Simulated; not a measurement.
All-electron atom: Pu69+ in [Ar] 3d7. Calculated with a radial shooting solver on a logarithmic mesh with Libxc functionals: Dirac Kohn-Sham, PBE, spin-unpolarised, spherical densities, point nucleus; open shells are shared between the two j in proportion to 2j + 1.

Normalised radial functions P(r) = r R(r) (large component), r in bohr:

```
   r/bohr * 2p3/2, o 3d3/2, + 3d5/2 (the largest magnitude, 4.12, reaches the edge; | marks zero, & curves that meet)
0.0006627 &
0.0009127 &
 0.001267 &
 0.001745 &*
 0.002422 & *
 0.003336 &  *
  0.00463 &    *
 0.006377 &       *
 0.008852 +o           *
  0.01219 |&                   *
  0.01692 | +o                           *
   0.0233 |    +o                                   *
  0.03235 |        + o                                        *
  0.04455 |                +o                                    *
  0.06185 |                          +o                   *
  0.08517 |                              *    +o
   0.1182 |             *                       &
   0.1628 |   *                        o+
    0.226 |*            o+
   0.3113 *   &
   0.4321 &+
```

2p3/2: eigenvalue -22833 eV, 0 radial nodes, <r> = 0.0543 bohr, 90 % of the charge inside 0.0882 bohr. 3d3/2: eigenvalue -8497.6 eV, 0 radial nodes, <r> = 0.125 bohr, 90 % of the charge inside 0.192 bohr. 3d5/2: eigenvalue -8274.1 eV, 0 radial nodes, <r> = 0.130 bohr, 90 % of the charge inside 0.198 bohr.

Timing: the run behind this took 0.1 s of wall time on one thread (processor not recorded).
